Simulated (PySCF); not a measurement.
# Shieldings and the share of exact exchange

Molecule: SMILES [CH3][Al]([Br])[Br], CH₃AlBr₂.

Mapped SMILES: `[CH3:1][Al:2]([Br:3])[Br:4]` (H(Xn): hydrogen on atom n).

GIAO shieldings (ppm, equivalent atoms averaged) in PySCF on the PBE0-D3(BJ)/def2-SVP geometry, basis pcSseg-2, gas phase, non-relativistic:

```tsv
functional	exact exchange (%)	σ(C1)	σ(Al2)	σ(Br3/Br4)
BLYP	0	178.6	306.6	2423.2
BP86	0	182.3	315.5	2433.7
PBE	0	182.9	315.6	2436.6
B3LYP	20	183.5	320.0	2491.3
mPW1PW91	25	187.7	333.3	2523.8
BHandHLYP	50	189.3	339.8	2576.8
HF	100	197.7	378.5	2697.5
```

**Question.** Fit each shielding as a line in the percentage of exact exchange.

**Answer.** σ(C1) = 181.4 + 0.16 x (rms 1.6 ppm); σ(Al2) = 311.9 + 0.65 x (rms 4.3 ppm); σ(Br3/Br4) = 2437.1 + 2.68 x (rms 9.9 ppm). The functionals also differ in their semilocal parts, which the line can't hold; Hartree–Fock has no correlation at all.

**Question.** What does the line predict for PBE0 (25 %), and what does the run give?

**Answer.** σ(C1): 185.4 predicted, 188.4 computed; σ(Al2): 328.1 predicted, 332.7 computed; σ(Br3/Br4): 2504.1 predicted, 2522.3 computed ppm.

Cost: 8 timed runs behind this (inputs of 7 atoms) took 43 to 55 s of wall time each (median 49 s), on one thread of Arm Neoverse V1. Among them: BLYP/pcSseg-2 NMR shielding, 43 s; BP86/pcSseg-2 NMR shielding, 47 s; PBE0/pcSseg-2 NMR shielding, 54 s; B3LYP/pcSseg-2 NMR shielding, 55 s. Each time covers all that its run computed. The hosts were shared, so the times are rough.
